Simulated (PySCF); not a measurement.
Working with the constants of At₂

RHF-CCSD(T) constants of At₂, ¹Σg⁺ (singlet), closed shell (PySCF, scalar-relativistic core potentials, basis sets At def2-SVP with ECP60; masses 209.9871 and 209.9871 u):

```
ωe              : 144.6 cm⁻¹
ωexe            : 0.317 cm⁻¹
Be              : 0.018656 cm⁻¹
αe              : 4.37e-05 cm⁻¹
D (centrifugal) : 1.24e-09 cm⁻¹
De to At + At   : 1.36 eV
```

(1) Estimate the standard entropy (1 bar) and heat capacity of the ideal gas at 298.15 K, rigid rotor with B0 and harmonic oscillator at the fundamental.

Correlated steps freeze 8 core orbitals. Correlated levels converge slowly with the basis: in double zeta they bind strong bonds too weakly, by up to about 1 eV, and carry superposition errors of some tenths. These are scalar-relativistic numbers at best; spin–orbit coupling would shift them, the dissociation energy most. Where the molecule has an RHF reference, its open-shell atoms are computed with UHF.

Answers

(1) Translation (Sackur–Tetrode, M = 419.97 u): 184.2 J/(mol K). Rotation: q = kT/(σB0) = 5560 with σ = 2, 80.0. Vibration: x = hcν0/kT = 0.695, 11.51. S° = 275.7 J/(mol K); Cp = 7R/2 + 7.99 = 37.1 J/(mol K).
